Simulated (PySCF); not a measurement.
Input for PySCF:
```python
from pyscf import gto, scf, dft

mol = gto.M(
    atom='''
F    -0.000000   -0.000000   -1.099521
Cl    0.000000    0.000000    0.582099
''',
    basis='6-31g**',
    charge=0,
    spin=0,
    verbose=4,
)

mf = dft.RKS(mol)
mf.xc = 'wb97x'
mf.kernel()
mf.analyze()
```

### Question
Estimate the HOMO-LUMO gap that WB97X/6-31G** in PySCF returns for this input.

### Answer
11.09 eV

### Question
Give the HOMO energy at the level WB97X/6-31G**.

### Answer
-11.87 eV

### Question
Give the nuclear repulsion energy at the level WB97X/6-31G**.

### Answer
48.1465 Eh
